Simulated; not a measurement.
Molecule: C3H10O2Si (charge 0, singlet). SMILES: OCCC[SiH2]O

Atoms: O1, C2, C3, C4, Si5, O6, H7, H8, H9, H10, H11, H12, H13, H14, H15, H16. Bonds: O1-C2, O1-H7, C2-C3, C2-H8, C2-H9, C3-C4, C3-H10, C3-H11, C4-Si5, C4-H12, C4-H13, Si5-O6, Si5-H14, Si5-H15, O6-H16.

Optimised bond lengths (Å) and angles (degrees) at several levels: SVWN5/def2-TZVP with the program; r2SCAN/def2-TZVP with the program; B3LYP-D3(BJ)/def2-TZVP with the program; PBE0/def2-TZVP with the program; wB97X-V/def2-TZVP with the program.

```csv
coordinate,SVWN5/def2-TZVP,r2SCAN/def2-TZVP,B3LYP-D3(BJ)/def2-TZVP,PBE0/def2-TZVP,wB97X-V/def2-TZVP
O1-C2,(withheld),1.426,1.427,1.415,1.424
O1-H7,(withheld),0.963,0.962,0.959,0.961
C2-C3,(withheld),1.514,1.517,1.512,1.518
C2-H8,(withheld),1.099,1.095,1.097,1.098
C2-H9,(withheld),1.101,1.098,1.100,1.101
C3-C4,(withheld),1.534,1.536,1.529,1.536
C3-H10,(withheld),1.095,1.093,1.095,1.096
C4-Si5,(withheld),1.865,1.867,1.865,1.866
C2-O1-H7,(withheld),108.0,108.7,108.5,108.5
O1-C2-C3,107.8,107.5,107.7,107.8,107.6
```

Problem. Fill in the missing entries.

Solution. 
- O1-C2, SVWN5/def2-TZVP: 1.407
- O1-H7, SVWN5/def2-TZVP: 0.972
- C2-C3, SVWN5/def2-TZVP: 1.501
- C2-H8, SVWN5/def2-TZVP: 1.111
- C2-H9, SVWN5/def2-TZVP: 1.113
- C3-C4, SVWN5/def2-TZVP: 1.516
- C3-H10, SVWN5/def2-TZVP: 1.105
- C4-Si5, SVWN5/def2-TZVP: 1.851
- C2-O1-H7, SVWN5/def2-TZVP: 108.9
